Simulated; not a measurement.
Reaction (cleavage of the Si–Si bond): `C[SiH](S)[SiH2]Cl` + `O[SiH3]` → `C[SiH](S)O[SiH3]` + `[SiH3]Cl`

Gas-phase electronic energies from the program, PBE0-D4/def2-TZVP geometries. CCSD(T)/CBS adds triple-zeta CCSD(T) − MP2 to the extrapolated MP2 energy (def2 sets, frozen cores). This one scheme is used for every species. Functionals use def2-TZVPP. One conformer a species, not always the lowest.

```json
{"level": "r2SCAN", "ΔE (eV)": "-1.22"}
{"level": "CCSD(T)/def2-TZVPP", "ΔE (eV)": "-1.28"}
```

(1) What does CCSD(T)/CBS give? (An estimate is asked.)

Largest T1 diagnostic among the species: 0.011.

Answers

(1) The program gave: -1.26 eV. The listed levels differ from it by 0.04, -0.02 eV.

In def2-TZVPP, CCSD(T) changes the Hartree–Fock value by +0.28 eV (the triples alone add +0.04 eV) and MP2 changes it by +0.24 eV. From PBE to PBE0 (25 % exact exchange), in def2-TZVPP and without D4, ΔE moves by −0.09 eV.

CCSD(T)/CBS has its own doubt, a few kJ/mol and more with outer-core shells, so smaller differences from it don't rank the levels.

Wall times of runs on species here (5 to 13 atoms): PBE0-D4/def2-TZVPP single point (4 runs), 1 to 6.5 s each; CCSD(T)/def2-TZVPP single point (4 runs), 2.6 s to 6.6 min each. They ran on 2 to 4 threads of Arm Neoverse V1 (where recorded). Some hosts were shared, so the times are rough. The program was a development build.
